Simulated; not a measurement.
Program: an electronic-structure code. Geometries: PBE0-D4/def2-TZVP. ΔE: electronic, gas phase. CCSD(T)/CBS adds triple-zeta CCSD(T) − MP2 to the extrapolated MP2 energy (def2 sets, frozen cores). DFT in def2-TZVPP. B3LYP here is the variant with VWN-RPA as its local correlation; programs differ in this. For Se outer-core shells are correlated without core-valence functions, which leaves a few kJ/mol of doubt a bond. Scalar relativity is left out up to krypton. Each species was taken in one conformer, which may not be the lowest.

Reaction (formal exchange of groups at the Si–Se bond): `[OH][AlH][SiH2][SeH]` + `CC=C=N` → `[OH][AlH][SiH3]` + `CC([SeH])=C=N`

`[OH][AlH][SiH2][SeH]`:

Cartesian coordinates in Å:
```
O 0.266 -1.140 -1.605
Al 0.759 0.361 -0.978
Si -0.277 0.797 1.189
Se -1.428 -1.106 1.753
H 0.558 -1.497 -2.442
H 1.770 1.266 -1.801
H -1.208 1.962 1.165
H 0.712 1.090 2.265
H -1.152 -1.733 0.453
```

`CC=C=N`:

Cartesian coordinates in Å:
```
C 0.579 -1.134 0.263
C 0.476 0.358 0.164
C -0.527 0.985 -0.389
N -1.405 1.560 -1.014
H 0.626 -1.460 1.306
H -0.277 -1.621 -0.204
H 1.484 -1.496 -0.235
H 1.268 0.975 0.578
H -2.223 1.832 -0.470
```

`[OH][AlH][SiH3]`:

Z-matrix (Å, degrees):
```
Si
Al 1 2.447
H 1 1.492 2 110.4
H 1 1.488 2 112.9 3 -120.8
H 1 1.492 2 110.7 3 118.0
O 2 1.698 1 116.2 3 114.7
H 2 1.590 1 124.9 3 -65.0
H 6 0.956 2 123.1 1 -179.6
```

`CC([SeH])=C=N`:

Cartesian coordinates in Å:
```
C 0.230 -1.005 -0.907
C 0.269 0.053 0.150
Se 1.252 -0.220 1.766
C -0.300 1.226 0.044
N -0.713 2.362 -0.110
H 1.242 -1.282 -1.210
H -0.312 -0.655 -1.789
H -0.263 -1.909 -0.539
H 0.265 -1.109 2.408
H -1.671 2.538 0.187
```

```tsv
level	ΔE (kJ/mol)	difference from CCSD(T)/CBS
PBE-D4	97.9	-5.4
r2SCAN-D4	102.5	-0.8
PBE0-D4	103.1	-0.2
B3LYP-D4	98.1	-5.2
ωB97X-V	99.9	-3.4
ωB97M-V	102.5	-0.8
B2PLYP	97.5	-5.8
PBE	98.3	-5.0
r2SCAN	102.8	-0.5
PBE0	103.4	0.1
B3LYP	98.6	-4.7
HF/def2-TZVPP	105.6	2.3
MP2/def2-TZVPP	93.9	-9.4
SCS-MP2/def2-TZVPP	92.0	-11.3
CCSD/def2-TZVPP	97.2	-6.1
CCSD(T)/def2-TZVPP	95.0	-8.3
HF/def2-QZVPP	105.1	1.8
MP2/def2-QZVPP	98.6	-4.7
SCS-MP2/def2-QZVPP	96.3	-7.0
HF/CBS(def2)	105.0	1.7
MP2/CBS(def2)	102.3	-1.0
CCSD/CBS(def2)	105.6	2.3
CCSD(T)/CBS	103.3	0
```

Largest T1 diagnostic among the species: 0.014.

From PBE to PBE0 (25 % exact exchange), in def2-TZVPP and without D4, ΔE moves by +5.1 kJ/mol. In def2-TZVPP, CCSD(T) changes the Hartree–Fock value by −10.6 kJ/mol (the triples alone add −2.2 kJ/mol) and MP2 changes it by −11.6 kJ/mol.

CCSD(T)/CBS has its own doubt, a few kJ/mol and more with outer-core shells, so smaller differences from it don't rank the levels.

Wall times of runs on species here (8 to 10 atoms): PBE-D4/def2-TZVPP single point (4 runs), 1.4 to 2.4 s each; B3LYP-D4/def2-TZVPP single point (4 runs), 2.9 to 4.9 s each; wB97X-V/def2-TZVPP single point (4 runs), 4.3 to 8.5 s each; wB97M-V/def2-TZVPP single point (4 runs), 6 to 12 s each; PBE0-D4/def2-TZVP relaxation (4 runs), 18 s to 1.9 min each; PBE0-D4/def2-TZVP vibrational analysis (3 runs), 72 s to 2.2 min each. They ran on 2 to 4 threads of various Arm Neoverse and Intel Xeon processors. The hosts were shared, and the program was a development build.
